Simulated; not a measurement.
Nudged elastic band run: C2H8FNSi2

The input (input.yaml):

```yaml
crystal:
  periodic: [false, false, false]
  atoms:
    - { symbol: C, position_ang: [-0.223584, -0.071705, 2.175944] }
    - { symbol: Si, position_ang: [1.048745, 0.139484, 0.825934] }
    - { symbol: F, position_ang: [2.163979, -1.064389, 0.896298] }
    - { symbol: "N", position_ang: [0.248875, 0.044573, -0.686894] }
    - { symbol: C, position_ang: [-1.179197, 0.087577, -1.094514] }
    - { symbol: Si, position_ang: [0.140012, -0.106877, -2.395208] }
    - { symbol: H, position_ang: [-0.987665, 0.726032, 2.100908] }
    - { symbol: H, position_ang: [0.226221, -0.027855, 3.179554] }
    - { symbol: H, position_ang: [-0.737779, -1.041732, 2.078826] }
    - { symbol: H, position_ang: [1.860946, 1.392495, 0.987603] }
    - { symbol: H, position_ang: [-1.69887, 1.058992, -0.974359] }
    - { symbol: H, position_ang: [-1.807472, -0.773009, -0.787638] }
    - { symbol: H, position_ang: [0.535787, 1.045244, -3.266356] }
    - { symbol: H, position_ang: [0.397002, -1.437931, -3.011399] }
basis:
  gaussian: { orbitals: def2-SVP }
hamiltonian:
  xc: pbe0
  dispersion: d4
neb:
  order_check: false
  images: 5
  f_tol: 0.05
  max_iterations: 45
  final_atoms:
    - { symbol: C, position_ang: [-0.17840978, 0.27382607, 2.24730258] }
    - { symbol: Si, position_ang: [0.96663768, -0.05268764, 0.82013143] }
    - { symbol: F, position_ang: [1.49362234, -1.59161265, 0.98496093] }
    - { symbol: "N", position_ang: [0.15443775, 0.15690004, -0.67204802] }
    - { symbol: C, position_ang: [-1.14597011, -0.34222273, -1.17724191] }
    - { symbol: Si, position_ang: [0.1428573, 0.17315249, -2.39615158] }
    - { symbol: H, position_ang: [-0.51519577, 1.32179379, 2.24659436] }
    - { symbol: H, position_ang: [0.31411717, 0.06603401, 3.20928973] }
    - { symbol: H, position_ang: [-1.06862898, -0.3711664, 2.17663031] }
    - { symbol: H, position_ang: [2.18267316, 0.80522578, 0.80352889] }
    - { symbol: H, position_ang: [-2.01544298, 0.29848395, -0.96747342] }
    - { symbol: H, position_ang: [-1.35626307, -1.4114637, -1.02318354] }
    - { symbol: H, position_ang: [0.08774309, 1.4907085, -3.08018896] }
    - { symbol: H, position_ang: [0.92482219, -0.84607251, -3.14345179] }
  initial_path:
    images:
      - { positions_ang: [[-0.223584, -0.071705, 2.175944], [1.048745, 0.139484, 0.825934], [2.163979, -1.064389, 0.896298], [0.248875, 0.044573, -0.686894], [-1.179197, 0.087577, -1.094514], [0.140012, -0.106877, -2.395208], [-0.987665, 0.726032, 2.100908], [0.226221, -0.027855, 3.179554], [-0.737779, -1.041732, 2.078826], [1.860946, 1.392495, 0.987603], [-1.69887, 1.058992, -0.974359], [-1.807472, -0.773009, -0.787638], [0.535787, 1.045244, -3.266356], [0.397002, -1.437931, -3.011399]] }
      - { positions_ang: [[-0.15727836, -0.26939271, 2.07420521], [0.99687528, 0.24153963, 0.78668845], [2.20235466, -0.79260202, 0.73789254], [0.23419718, 0.27444901, -0.71670743], [-1.19364345, 0.41026708, -1.06959536], [0.18549728, -0.23349323, -2.19841128], [-0.99929654, 0.42451155, 2.09538318], [0.315743, -0.2596682, 3.05478606], [-0.56812579, -1.22796299, 1.88390531], [1.62563957, 1.51598761, 1.11385325], [-1.61780321, 1.21963222, -1.29363959], [-1.8635603, -0.39500902, -0.75721842], [0.5660676, 0.64090241, -3.25332528], [0.26033306, -1.57826234, -2.42911763]] }
      - { positions_ang: [[-0.09097271, -0.46708042, 1.97246641], [0.94500556, 0.34359526, 0.74744291], [2.24073033, -0.52081503, 0.57948708], [0.21951935, 0.50432502, -0.74652087], [-1.20808991, 0.73295717, -1.04467673], [0.23098256, -0.36010947, -2.00161457], [-1.01092807, 0.1229911, 2.08985836], [0.40526499, -0.4914814, 2.93001812], [-0.39847258, -1.41419398, 1.68898462], [1.39033314, 1.63948022, 1.24010351], [-1.53673641, 1.38027245, -1.61292017], [-1.91964859, -0.01700904, -0.72679884], [0.59634821, 0.23656082, -3.24029457], [0.12366412, -1.71859368, -1.84683626]] }
      - { positions_ang: [[-0.02466707, -0.66476813, 1.87072762], [0.89313584, 0.44565089, 0.70819736], [2.27910599, -0.24902805, 0.42108162], [0.20484153, 0.73420104, -0.7763343], [-1.22253636, 1.05564725, -1.01975809], [0.27646784, -0.4867257, -1.80481785], [-1.02255961, -0.17852935, 2.08433354], [0.49478699, -0.7232946, 2.80525017], [-0.22881936, -1.60042497, 1.49406393], [1.15502672, 1.76297283, 1.36635376], [-1.45566962, 1.54091267, -1.93220076], [-1.97573689, 0.36099093, -0.69637926], [0.62662881, -0.16778078, -3.22726385], [-0.01300481, -1.85892502, -1.26455489]] }
      - { positions_ang: [[-0.07591464, -0.3519034, 1.99625261], [0.91763645, 0.27953804, 0.74550872], [2.01727811, -0.69655625, 0.60904139], [0.18804027, 0.54176737, -0.74157221], [-1.19701427, 0.58969059, -1.0722527], [0.23193099, -0.26676631, -2.0019291], [-0.85343833, 0.32157836, 2.13842048], [0.43456372, -0.46018506, 2.93993003], [-0.5087559, -1.19067211, 1.72158606], [1.49757553, 1.44372381, 1.17874547], [-1.64226074, 1.12676976, -1.61062498], [-1.76924561, -0.22982728, -0.80531402], [0.44700024, 0.38504898, -3.17823889], [0.29960419, -1.52130752, -1.89085385]] }
      - { positions_ang: [[-0.12716221, -0.03903866, 2.12177759], [0.94213707, 0.1134252, 0.78282007], [1.75545022, -1.14408445, 0.79700116], [0.17123901, 0.34933371, -0.70681011], [-1.17149219, 0.12373393, -1.1247473], [0.18739415, -0.04680691, -2.19904034], [-0.68431705, 0.82168607, 2.19250742], [0.37434045, -0.19707553, 3.07460988], [-0.78869244, -0.78091925, 1.94910818], [1.84012435, 1.1244748, 0.99113718], [-1.82885186, 0.71262686, -1.2890492], [-1.56275434, -0.82064549, -0.91424878], [0.26737166, 0.93787874, -3.12921393], [0.61221319, -1.18369002, -2.51715282]] }
      - { positions_ang: [[-0.17840978, 0.27382607, 2.24730258], [0.96663768, -0.05268764, 0.82013143], [1.49362234, -1.59161265, 0.98496093], [0.15443775, 0.15690004, -0.67204802], [-1.14597011, -0.34222273, -1.17724191], [0.1428573, 0.17315249, -2.39615158], [-0.51519577, 1.32179379, 2.24659436], [0.31411717, 0.06603401, 3.20928973], [-1.06862898, -0.3711664, 2.17663031], [2.18267316, 0.80522578, 0.80352889], [-2.01544298, 0.29848395, -0.96747342], [-1.35626307, -1.4114637, -1.02318354], [0.08774309, 1.4907085, -3.08018896], [0.92482219, -0.84607251, -3.14345179]] }
```

Run as:

```bash
$ dft run input.yaml --threads 2 --pin off --max-ram 3072MiB --backend cpu --events-out ev --progress --plain --runs-dir out
```

Output, in part (warnings, iteration lines):

```
WARN: NEB end point (image 0): max|allowed force component| = 2.808e-1 eV/Å (the criterion of neb.relax_end_points is 1.000e-2). That is over neb.f_tol: it is no minimum, so the barrier can be far off. Relax it first
NEB end point (image 6): max|allowed force component| = 2.717e-2 eV/Å (the criterion of neb.relax_end_points is 1.000e-2)
NEB iter   1: max|band force component| = 9.874e0 eV/Å  barrier→ = 5.6395 eV  barrier← = 5.7135 eV  Δτ_max = 0.1978 Å  (184 SCF iters)
NEB iter   2: max|band force component| = 4.480e0 eV/Å  barrier→ = 1.4370 eV  barrier← = 1.5110 eV  Δτ_max = 0.1982 Å  (147 SCF iters)
NEB iter   3: max|band force component| = 2.043e0 eV/Å  barrier→ = 0.6655 eV  barrier← = 0.7396 eV  Δτ_max = 0.1827 Å  (146 SCF iters)
NEB iter   4: max|band force component| = 3.088e0 eV/Å  barrier→ = 0.4920 eV  barrier← = 0.5660 eV  Δτ_max = 0.0901 Å  (142 SCF iters)
NEB iter   5: max|band force component| = 1.178e0 eV/Å  barrier→ = 0.3566 eV  barrier← = 0.4306 eV  Δτ_max = 0.1556 Å  (144 SCF iters)
NEB iter   6: max|band force component| = 1.222e0 eV/Å  barrier→ = 0.3711 eV  barrier← = 0.4452 eV  Δτ_max = 0.2000 Å  (139 SCF iters)
NEB iter   7: max|band force component| = 1.335e0 eV/Å  barrier→ = 0.3976 eV  barrier← = 0.4716 eV  Δτ_max = 0.2000 Å  (138 SCF iters)
NEB iter   8: max|band force component| = 1.583e0 eV/Å  barrier→ = 0.4063 eV  barrier← = 0.4804 eV  Δτ_max = 0.2000 Å  (135 SCF iters)
NEB iter   9: max|band force component| = 1.540e0 eV/Å  barrier→ = 0.3812 eV  barrier← = 0.4553 eV  Δτ_max = 0.1967 Å  (134 SCF iters)
NEB iter  10: max|band force component| = 1.460e0 eV/Å  barrier→ = 0.3393 eV  barrier← = 0.4134 eV  Δτ_max = 0.1986 Å  (134 SCF iters)
NEB iter  11: max|band force component| = 1.155e0 eV/Å  barrier→ = 0.2207 eV  barrier← = 0.2947 eV  Δτ_max = 0.1988 Å  (128 SCF iters)
NEB iter  12: max|band force component| = 8.223e-1 eV/Å  barrier→ = 0.1360 eV  barrier← = 0.2100 eV  Δτ_max = 0.1979 Å  (129 SCF iters)
NEB iter  13: max|band force component| = 2.665e-1 eV/Å  barrier→ = -0.0087 eV  barrier← = 0.0654 eV  CI = image 3  Δτ_max = 0.1642 Å  (133 SCF iters)
NEB iter  14: max|band force component| = 2.582e-1 eV/Å  barrier→ = -0.0314 eV  barrier← = 0.0427 eV  CI = image 1  Δτ_max = 0.1964 Å  (132 SCF iters)
NEB iter  15: max|band force component| = 4.144e-1 eV/Å  barrier→ = -0.0237 eV  barrier← = 0.0503 eV  CI = image 1  Δτ_max = 0.1009 Å  (136 SCF iters)
NEB iter  16: max|band force component| = 2.231e-1 eV/Å  barrier→ = -0.0159 eV  barrier← = 0.0581 eV  CI = image 1  Δτ_max = 0.1959 Å  (125 SCF iters)
NEB iter  17: max|band force component| = 2.351e-1 eV/Å  barrier→ = -0.0127 eV  barrier← = 0.0614 eV  CI = image 1  Δτ_max = 0.1003 Å  (131 SCF iters)
NEB iter  18: max|band force component| = 9.210e-2 eV/Å  barrier→ = -0.0213 eV  barrier← = 0.0527 eV  CI = image 1  Δτ_max = 0.1003 Å  (130 SCF iters)
NEB iter  19: max|band force component| = 1.276e-1 eV/Å  barrier→ = -0.0176 eV  barrier← = 0.0565 eV  CI = image 1  Δτ_max = 0.1095 Å  (127 SCF iters)
NEB iter  20: max|band force component| = 1.120e-1 eV/Å  barrier→ = -0.0195 eV  barrier← = 0.0546 eV  CI = image 1  Δτ_max = 0.1162 Å  (123 SCF iters)
NEB iter  21: max|band force component| = 1.172e-1 eV/Å  barrier→ = -0.0203 eV  barrier← = 0.0537 eV  CI = image 1  Δτ_max = 0.1324 Å  (125 SCF iters)
NEB iter  22: max|band force component| = 1.160e-1 eV/Å  barrier→ = -0.0202 eV  barrier← = 0.0538 eV  CI = image 1  Δτ_max = 0.2000 Å  (126 SCF iters)
NEB iter  23: max|band force component| = 9.984e-2 eV/Å  barrier→ = -0.0281 eV  barrier← = 0.0459 eV  CI = image 1  Δτ_max = 0.1621 Å  (133 SCF iters)
NEB iter  24: max|band force component| = 1.858e-1 eV/Å  barrier→ = -0.0288 eV  barrier← = 0.0453 eV  CI = image 1  Δτ_max = 0.0813 Å  (127 SCF iters)
NEB iter  25: max|band force component| = 2.398e-1 eV/Å  barrier→ = -0.0300 eV  barrier← = 0.0441 eV  CI = image 1  Δτ_max = 0.0405 Å  (130 SCF iters)
NEB iter  26: max|band force component| = 9.732e-2 eV/Å  barrier→ = -0.0278 eV  barrier← = 0.0463 eV  CI = image 1  Δτ_max = 0.0812 Å  (121 SCF iters)
NEB iter  27: max|band force component| = 1.251e-1 eV/Å  barrier→ = -0.0189 eV  barrier← = 0.0551 eV  CI = image 1  Δτ_max = 0.0406 Å  (128 SCF iters)
NEB iter  28: max|band force component| = 1.582e-1 eV/Å  barrier→ = -0.0149 eV  barrier← = 0.0591 eV  CI = image 1  Δτ_max = 0.0468 Å  (124 SCF iters)
NEB iter  29: max|band force component| = 2.095e-1 eV/Å  barrier→ = -0.0085 eV  barrier← = 0.0656 eV  CI = image 1  Δτ_max = 0.0805 Å  (122 SCF iters)
NEB iter  30: max|band force component| = 2.411e-1 eV/Å  barrier→ = -0.0120 eV  barrier← = 0.0621 eV  CI = image 1  Δτ_max = 0.0720 Å  (127 SCF iters)
NEB iter  31: max|band force component| = 9.051e-2 eV/Å  barrier→ = -0.0150 eV  barrier← = 0.0591 eV  CI = image 1  Δτ_max = 0.0806 Å  (122 SCF iters)
NEB iter  32: max|band force component| = 1.632e-1 eV/Å  barrier→ = -0.0207 eV  barrier← = 0.0534 eV  CI = image 1  Δτ_max = 0.0653 Å  (127 SCF iters)
NEB iter  33: max|band force component| = 1.102e-1 eV/Å  barrier→ = -0.0151 eV  barrier← = 0.0589 eV  CI = image 1  Δτ_max = 0.1614 Å  (124 SCF iters)
NEB iter  34: max|band force component| = 2.297e-1 eV/Å  barrier→ = -0.0302 eV  barrier← = 0.0439 eV  CI = image 1  Δτ_max = 0.0808 Å  (131 SCF iters)
NEB iter  35: max|band force component| = 1.466e-1 eV/Å  barrier→ = -0.0311 eV  barrier← = 0.0430 eV  CI = image 1  Δτ_max = 0.0803 Å  (127 SCF iters)
NEB iter  36: max|band force component| = 1.965e-1 eV/Å  barrier→ = -0.0230 eV  barrier← = 0.0510 eV  CI = image 1  Δτ_max = 0.0405 Å  (123 SCF iters)
NEB iter  37: max|band force component| = 1.279e-1 eV/Å  barrier→ = -0.0246 eV  barrier← = 0.0495 eV  CI = image 1  Δτ_max = 0.0812 Å  (114 SCF iters)
NEB iter  38: max|band force component| = 1.739e-1 eV/Å  barrier→ = -0.0178 eV  barrier← = 0.0563 eV  CI = image 1  Δτ_max = 0.0489 Å  (121 SCF iters)
NEB iter  39: max|band force component| = 1.601e-1 eV/Å  barrier→ = -0.0119 eV  barrier← = 0.0621 eV  CI = image 1  Δτ_max = 0.1119 Å  (123 SCF iters)
NEB iter  40: max|band force component| = 1.815e-1 eV/Å  barrier→ = -0.0209 eV  barrier← = 0.0531 eV  CI = image 1  Δτ_max = 0.1617 Å  (127 SCF iters)
NEB iter  41: max|band force component| = 9.525e-2 eV/Å  barrier→ = -0.0280 eV  barrier← = 0.0460 eV  CI = image 1  Δτ_max = 0.1040 Å  (126 SCF iters)
NEB iter  42: max|band force component| = 1.264e-1 eV/Å  barrier→ = -0.0234 eV  barrier← = 0.0506 eV  CI = image 1  Δτ_max = 0.1985 Å  (121 SCF iters)
NEB iter  43: max|band force component| = 3.971e-1 eV/Å  barrier→ = -0.0096 eV  barrier← = 0.0644 eV  CI = image 1  Δτ_max = 0.0997 Å  (133 SCF iters)
NEB iter  44: max|band force component| = 1.571e-1 eV/Å  barrier→ = -0.0076 eV  barrier← = 0.0664 eV  CI = image 1  Δτ_max = 0.1985 Å  (128 SCF iters)
NEB iter  45: max|band force component| = 1.002e-1 eV/Å  barrier→ = -0.0272 eV  barrier← = 0.0468 eV  CI = image 1  Δτ_max = 0.1088 Å  (132 SCF iters)
Error: NEB band did not converge after 45 iterations: max|band force component| = 1.00e-1 eV/Å (threshold 5.0e-2); raise `neb.max_iterations` in a new run, which can start from the last band evaluated (`neb.initial_path`, with `crystal.atoms` and `neb.final_atoms` set to its first and last images), …
```

The run ended unconverged. The band didn't meet its force threshold, so its energies are provisional: the largest band force was still 0.10 eV/Å, and over the last iterations the top stayed at 0.00 eV. The end points aren't both relaxed to the band's threshold either.

Final band:

| image | path coordinate (Å) | energy (kJ/mol) |
| --- | --- | --- |
| 0 | 0.00 | 0.0 |
| 1 | 0.52 | -2.6 |
| 2 | 0.92 | -4.3 |
| 3 | 1.31 | -5.5 |
| 4 | 1.71 | -6.4 |
| 5 | 2.11 | -7.0 |
| 6 | 2.50 | -7.1 |

The run took 18 min on 2 threads of Intel(R) Xeon(R) Platinum 8488C (Sapphire Rapids), with other jobs on the host, peak memory 0.39 GiB.
